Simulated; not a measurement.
Reactions of CH$_{5}$AlClGa (`[CH3][Al]([Cl])[GaH2]`).

Computed with an electronic-structure code on PBE0-D4/def2-TZVP structures; ΔE is electronic, products minus reactants. CCSD(T)/CBS is the MP2 limit (def2-TZVPP, def2-QZVPP) plus CCSD(T) − MP2 in def2-TZVPP, frozen cores. This one scheme is used for every species, atoms too. Double bonds are as drawn, so ΔE can hold a change between cis and trans. No spin–orbit coupling; open shells (•) take unrestricted orbitals. Spin–orbit coupling would lower the free atoms: a little for Al, C, Cl; clearly for Ga. Elements past krypton have def2 core potentials. Bonds to Br, Ga, Ge, I are less sure, by a few kJ/mol each and by 10 to 20 or more in all where they break to atoms, as the def2 sets lack core-valence functions. Scalar relativity is left out up to krypton. One conformer a species, not always the lowest.

Question: Order these by ΔE at CCSD(T)/CBS, lowest first. (Estimate.)
A. `[CH3][Al]([Cl])[GaH2]` + HI → `[CH3][Al]([Cl])[I]` + `[GaH3]`
B. `[CH3][Al]([Cl])[GaH2]` + `[OH][AlH2]` → `[AlH2][O][GaH2]` + `[CH3][AlH][Cl]`
C. `[CH3][Al]([Cl])[GaH2]` + `C/C=N/C` → `C/N=[C](\C)[GaH2]` + `[CH3][AlH][Cl]`
D. `[CH3][Al]([Cl])[GaH2]` → Al• + C• + Cl• + Ga• + 5 H•
E. `[CH3][Al]([Cl])[GaH2]` + HBr → `[CH3][Al]([GaH2])[Br]` + HCl
F. `[CH3][Al]([Cl])[GaH2]` + CH₃SH → `C[S][Al]([CH3])[Cl]` + `[GaH3]`
G. `[CH3][Al]([Cl])[GaH2]` + `C[SiH2][GeH2][F]` → `C[SiH2][Al]([CH3])[Cl]` + `[F][GeH2][GaH2]`
H. `[CH3][Al]([Cl])[GaH2]` + `[AlH2][BH]O[SiH3]` → `[SiH3][O][Al]([Cl])[GaH2]` + `C[BH][AlH2]`

Answer: A (-130.9 kJ/mol), F (-86.1 kJ/mol), B (-56.4 kJ/mol), H (-37.5 kJ/mol), E (-3.2 kJ/mol), G (+7.2 kJ/mol), C (+55.8 kJ/mol), D (+2708.7 kJ/mol).

Largest T1 diagnostic: 0.018, for Al•.

Wall times of runs on species here (2 to 13 atoms): PBE0-D4/def2-TZVPP single point (20 runs), 0.2 to 6 s each on 2 to 4 threads, plus one NVIDIA H100 GPU for one of the runs; PBE0-D4/def2-TZVP vibrational analysis (18 runs), 1.5 s to 2.5 min each on 2 to 4 threads, plus one NVIDIA H100 GPU for 2 of the runs. They ran on various AMD EPYC, Arm Neoverse and Intel Xeon processors (where recorded). Some hosts and some GPUs were shared with other jobs. The program was a development build.
